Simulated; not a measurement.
Cost and result for the atomization energy of C$_{2}$H$_{6}$FGaS (`[CH3][Ga]([SH])[CH2]F`) (11 atoms, 10 bonds).

Cartesian coordinates in Å:
```
C 1.259 0.063 -1.204
Ga -0.174 0.314 0.104
S -1.027 2.317 0.507
C -1.014 -1.128 1.189
F -0.435 -2.362 0.899
H 0.908 -0.581 -2.014
H 2.107 -0.439 -0.733
H 1.595 1.010 -1.627
H -0.235 2.951 -0.373
H -0.896 -0.941 2.262
H -2.089 -1.202 0.990
```

The species carries charge 0 and has multiplicity 1. Correlated methods include outer-core shells of Ga, which these sets cover unevenly. Scalar relativity is left out up to krypton. All single points use the PBE0-D4/def2-TZVP geometry. It is one conformer, not always the lowest. Program: an electronic-structure code. All runs use 4 threads of an Arm Neoverse V2 on a shared host. Times are those of one run each, without the atoms' runs, and a repeat can differ threefold. Electronic energies, without spin–orbit coupling; frozen cores. CCSD(T)/CBS adds CCSD(T) − MP2 in def2-TZVPP to the MP2 limit, and its time is that of the two runs behind it. T1 = 0.012. With those shells the extrapolation isn't a true limit. B3LYP takes the VWN-RPA correlation (the form of Gaussian; ORCA's B3LYP/G).

CCSD(T)/CBS is a level of theory with its own doubt, some kJ/mol a heavy atom from the limit and from the frozen cores, so smaller differences don't rank the functionals.

| level | functions | wall time | atomization (kcal/mol) | difference from CCSD(T)/CBS | per bond |
| --- | --- | --- | --- | --- | --- |
| PBE-D4/def2-TZVPP (with forces) | 267 | 2.8 s | 914.9 | 13.3 | 1.3 |
| PBE0-D4/def2-TZVPP | 267 | 3.7 s | 900.6 | -1.0 | -0.1 |
| r2SCAN-D4/def2-TZVPP (with forces) | 267 | 5.5 s | 903.8 | 2.2 | 0.2 |
| B3LYP-D4/def2-TZVPP (with forces) | 267 | 6 s | 894.3 | -7.3 | -0.7 |
| B2PLYP/def2-TZVPP | 267 | 6.5 s | 887.2 | -14.4 | -1.4 |
| ωB97X-V/def2-TZVPP | 267 | 9 s | 902.7 | 1.1 | 0.1 |
| ωB97M-V/def2-TZVPP (with forces) | 267 | 14 s | 900.6 | -1.0 | -0.1 |
| MP2/def2-QZVPP | 510 | 28 s | 906.0 | 4.4 | 0.4 |
| CCSD(T)/def2-TZVPP | 267 | 4.8 min | 880.7 | -20.9 | -2.1 |
| CCSD(T)/CBS(def2) | – | 5.2 min | 901.6 | 0.0 | 0.0 |

The D4 term adds +8.7 kcal/mol with B3LYP and +4.6 kcal/mol with PBE0; it sums over pairs of atoms, weighted by their polarisabilities, and B3LYP, whose exchange is more repulsive, gets the larger term. From PBE to PBE0 (25 % exact exchange), in def2-TZVPP and without D4, the atomization energy moves by −13.5 kcal/mol: exact exchange takes away binding that semilocal exchange gives to molecules. In def2-TZVPP, CCSD(T) changes the Hartree–Fock value by +225.7 kcal/mol (the triples alone add +13.4 kcal/mol) and MP2 changes it by +238.8 kcal/mol; breaking electron pairs costs correlation energy, which Hartree–Fock lacks.
